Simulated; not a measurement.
Nudged elastic band run: H$_{2}$C$_{18}$O

The input (input.yaml):

```yaml
crystal:
  lattice:
    - [7.398, 0.0, 0.0]
    - [-3.699, 6.406856, 0.0]
    - [0.0, 0.0, 11.0]
  atoms:
    - { symbol: C, position: [-0.0055982, -0.00787885, 0.06887223] }
    - { symbol: C, position: [0.21767441, 0.10371651, 0.0689303] }
    - { symbol: C, position: [-0.00528876, 0.3266818, 0.068637] }
    - { symbol: C, position: [0.21751161, 0.43809621, 0.06881662] }
    - { symbol: C, position: [-0.00432121, 0.65991704, 0.06867492] }
    - { symbol: C, position: [0.21642908, 0.7701664, 0.06879297] }
    - { symbol: C, position: [0.32800427, -0.0065774, 0.06891418] }
    - { symbol: C, position: [0.55065263, 0.10467158, 0.06880355] }
    - { symbol: C, position: [0.32899538, 0.32639739, 0.06892621] }
    - { symbol: C, position: [0.54976337, 0.43682736, 0.0688816] }
    - { symbol: C, position: [0.32777533, 0.65887085, 0.06885893] }
    - { symbol: C, position: [0.55103821, 0.77040873, 0.06892282] }
    - { symbol: C, position: [0.66226303, -0.00694146, 0.06880387] }
    - { symbol: C, position: [0.88299541, 0.10328111, 0.06874025] }
    - { symbol: C, position: [0.66090057, 0.32542967, 0.06870471] }
    - { symbol: C, position: [0.88426637, 0.43715125, 0.0685611] }
    - { symbol: C, position: [0.66135282, 0.66009281, 0.06889711] }
    - { symbol: C, position: [0.88398357, 0.77136026, 0.06883286] }
    - { symbol: O, position: [0.9251338, 0.39269114, 0.37429208] }
    - { symbol: H, position: [1.0335879, 0.36643775, 0.40351843] }
    - { symbol: H, position: [0.93688209, 0.39100285, 0.28634566] }
basis:
  ecutwfc: 420.0
kpoints:
  mp_grid: { grid: [2, 2, 1] }
hamiltonian:
  xc: pbe
  dispersion: d3bj
scf:
  occupations: { method: fermi_dirac, width: 0.05 }
  lower_state_search: "off"
neb:
  images: 7
  f_tol: 0.05
  initial_path: idpp
  max_iterations: 20
  final_atoms:
    - { symbol: C, position: [-0.012786, -0.01428381, 0.08319676] }
    - { symbol: C, position: [0.20349104, 0.09499461, 0.09123674] }
    - { symbol: C, position: [-0.02002863, 0.3134549, 0.12831138] }
    - { symbol: C, position: [0.20986528, 0.43172334, 0.09902609] }
    - { symbol: C, position: [-0.01797989, 0.65284203, 0.09561253] }
    - { symbol: C, position: [0.20528243, 0.76397372, 0.09769369] }
    - { symbol: C, position: [0.31519478, -0.01617086, 0.09567262] }
    - { symbol: C, position: [0.53805224, 0.09497403, 0.09124051] }
    - { symbol: C, position: [0.31662678, 0.32208845, 0.08921935] }
    - { symbol: C, position: [0.53990834, 0.43325596, 0.08464249] }
    - { symbol: C, position: [0.31740179, 0.65283835, 0.09557238] }
    - { symbol: C, position: [0.53770242, 0.76479821, 0.08654147] }
    - { symbol: C, position: [0.64505472, -0.01428478, 0.08315792] }
    - { symbol: C, position: [0.8757706, 0.10500904, 0.06252335] }
    - { symbol: C, position: [0.65198658, 0.32206722, 0.08926138] }
    - { symbol: C, position: [0.86841373, 0.4317174, 0.09904256] }
    - { symbol: C, position: [0.65004636, 0.65350898, 0.08422778] }
    - { symbol: C, position: [0.87365246, 0.76479263, 0.08661248] }
    - { symbol: O, position: [0.95609731, 0.26574012, 0.258206] }
    - { symbol: H, position: [0.89745676, 0.14833258, -0.0356166] }
    - { symbol: H, position: [1.02150024, 0.3984854, 0.30098273] }
  order_check: false
```

Command:

```bash
$ dft run input.yaml --threads 1 --pin off --max-ram 3072MiB --backend cpu --events-out ev --progress --plain --runs-dir out
```

Output, in part (warnings, iteration lines):

```
NEB end point (image 0): max|allowed force component| = 1.827e-2 eV/Å (the criterion of neb.relax_end_points is 1.000e-2)
NEB end point (image 8): max|allowed force component| = 1.924e-2 eV/Å (the criterion of neb.relax_end_points is 1.000e-2)
NEB iter   1: max|band force component| = 9.536e0 eV/Å  barrier→ = 22.3707 eV  barrier← = 20.5312 eV  Δτ_max = 0.2000 Å  (81 SCF iters)
NEB iter   2: max|band force component| = 8.449e0 eV/Å  barrier→ = 15.6295 eV  barrier← = 13.7899 eV  Δτ_max = 0.2000 Å  (65 SCF iters)
NEB iter   3: max|band force component| = 4.938e0 eV/Å  barrier→ = 10.6553 eV  barrier← = 8.8157 eV  Δτ_max = 0.2000 Å  (70 SCF iters)
NEB iter   4: max|band force component| = 3.853e0 eV/Å  barrier→ = 7.4460 eV  barrier← = 5.6064 eV  Δτ_max = 0.1043 Å  (68 SCF iters)
NEB iter   5: max|band force component| = 1.975e0 eV/Å  barrier→ = 6.5247 eV  barrier← = 4.6852 eV  Δτ_max = 0.1071 Å  (64 SCF iters)
NEB iter   6: max|band force component| = 1.627e0 eV/Å  barrier→ = 5.9424 eV  barrier← = 4.1028 eV  Δτ_max = 0.2000 Å  (63 SCF iters)
NEB iter   7: max|band force component| = 3.748e0 eV/Å  barrier→ = 5.8318 eV  barrier← = 3.9922 eV  Δτ_max = 0.1022 Å  (58 SCF iters)
NEB iter   8: max|band force component| = 1.359e0 eV/Å  barrier→ = 5.8709 eV  barrier← = 4.0313 eV  Δτ_max = 0.1625 Å  (56 SCF iters)
NEB iter   9: max|band force component| = 7.848e-1 eV/Å  barrier→ = 5.8399 eV  barrier← = 4.0004 eV  Δτ_max = 0.1977 Å  (55 SCF iters)
NEB iter  10: max|band force component| = 9.101e-1 eV/Å  barrier→ = 5.6068 eV  barrier← = 3.7672 eV  Δτ_max = 0.0999 Å  (54 SCF iters)
NEB iter  11: max|band force component| = 5.606e-1 eV/Å  barrier→ = 5.4968 eV  barrier← = 3.6573 eV  Δτ_max = 0.1012 Å  (51 SCF iters)
NEB iter  12: max|band force component| = 5.124e-1 eV/Å  barrier→ = 5.3270 eV  barrier← = 3.4874 eV  Δτ_max = 0.1026 Å  (54 SCF iters)
NEB iter  13: max|band force component| = 1.949e0 eV/Å  barrier→ = 5.3067 eV  barrier← = 3.4671 eV  CI = image 5  Δτ_max = 0.1067 Å  (53 SCF iters)
NEB iter  14: max|band force component| = 1.593e0 eV/Å  barrier→ = 5.4548 eV  barrier← = 3.6152 eV  CI = image 5  Δτ_max = 0.2000 Å  (52 SCF iters)
NEB iter  15: max|band force component| = 1.312e0 eV/Å  barrier→ = 5.5834 eV  barrier← = 3.7439 eV  CI = image 5  Δτ_max = 0.1976 Å  (58 SCF iters)
NEB iter  16: max|band force component| = 1.986e0 eV/Å  barrier→ = 5.7084 eV  barrier← = 3.8689 eV  CI = image 5  Δτ_max = 0.1025 Å  (57 SCF iters)
NEB iter  17: max|band force component| = 1.705e0 eV/Å  barrier→ = 5.7500 eV  barrier← = 3.9105 eV  CI = image 5  Δτ_max = 0.2000 Å  (56 SCF iters)
NEB iter  18: max|band force component| = 9.280e-1 eV/Å  barrier→ = 5.6830 eV  barrier← = 3.8434 eV  CI = image 5  Δτ_max = 0.1343 Å  (57 SCF iters)
NEB iter  19: max|band force component| = 4.774e-1 eV/Å  barrier→ = 5.6325 eV  barrier← = 3.7930 eV  CI = image 5  Δτ_max = 0.1974 Å  (53 SCF iters)
NEB iter  20: max|band force component| = 2.914e-1 eV/Å  barrier→ = 5.6015 eV  barrier← = 3.7620 eV  CI = image 5  Δτ_max = 0.1408 Å  (54 SCF iters)
Error: NEB band did not converge after 20 iterations: max|band force component| = 2.91e-1 eV/Å (threshold 5.0e-2); raise `neb.max_iterations` in a new run, which can start from the last band evaluated (`neb.initial_path`, with `crystal.atoms` and `neb.final_atoms` set to its first and last images), …
```

The run ended unconverged. The band didn't meet its force threshold, so its energies are provisional: the largest band force was still 0.29 eV/Å, and over the last iterations the top moved between 5.60 and 5.68 eV. Limits of this set-up: coarse k mesh, slab without dipole correction.

Final band (atoms are numbered from 1 in the order of the input):

```json
{"image": "0", "path coordinate (Å)": "0.00", "energy (eV)": "0.00", "O19–H20 (Å)": "0.97", "C3–O19 (Å)": "3.47", "C14–H20 (Å)": "4.05"}
{"image": "1", "path coordinate (Å)": "1.13", "energy (eV)": "0.00", "O19–H20 (Å)": "0.97", "C3–O19 (Å)": "3.41", "C14–H20 (Å)": "3.77"}
{"image": "2", "path coordinate (Å)": "2.26", "energy (eV)": "0.01", "O19–H20 (Å)": "0.97", "C3–O19 (Å)": "3.40", "C14–H20 (Å)": "2.85"}
{"image": "3", "path coordinate (Å)": "3.39", "energy (eV)": "0.10", "O19–H20 (Å)": "0.97", "C3–O19 (Å)": "2.95", "C14–H20 (Å)": "2.15"}
{"image": "4", "path coordinate (Å)": "4.52", "energy (eV)": "3.05", "O19–H20 (Å)": "1.22", "C3–O19 (Å)": "2.06", "C14–H20 (Å)": "1.48"}
{"image": "5", "path coordinate (Å)": "5.65", "energy (eV)": "5.60", "O19–H20 (Å)": "1.93", "C3–O19 (Å)": "1.37", "C14–H20 (Å)": "1.06"}
{"image": "6", "path coordinate (Å)": "6.87", "energy (eV)": "4.15", "O19–H20 (Å)": "2.64", "C3–O19 (Å)": "1.34", "C14–H20 (Å)": "1.05"}
{"image": "7", "path coordinate (Å)": "8.10", "energy (eV)": "1.90", "O19–H20 (Å)": "3.33", "C3–O19 (Å)": "1.45", "C14–H20 (Å)": "1.11"}
{"image": "8", "path coordinate (Å)": "9.32", "energy (eV)": "1.84", "O19–H20 (Å)": "3.32", "C3–O19 (Å)": "1.46", "C14–H20 (Å)": "1.11"}
```

The run took 16 min on 1 CPU thread of a shared host.
